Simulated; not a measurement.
Br2Sb, doublet, at a GFN2-xTB geometry of the parent state (a state made from the parent by changing its charge; the spin is typed, not shown lowest) (all electrons, no relativity).

Input for the program:
Input:
```yaml
crystal:
  periodic: [false, false, false]
  atoms:
    - {symbol: Sb, position_ang: [0.80022647, 0.43653749, 0.25183252]}
    - {symbol: Br, position_ang: [-0.95108613, 1.05498921, -1.39399681]}
    - {symbol: Br, position_ang: [-0.21495815, -1.69108670, 1.02704085]}
basis:
  gaussian:
    orbitals: STO-3G
hamiltonian:
  xc: {name: SVWN5}
magnetization: {spin_polarized: true, initial_magnetization: 1}
```

### Question
Predict the total energy from SVWN5/STO-3G run with an electronic-structure code.

### Answer
-11332.1278 Eh

### Question
What number of basis functions does SVWN5/STO-3G give?

### Answer
63

### Question
What is the computed <S^2> (SVWN5/STO-3G)?

### Answer
0.751
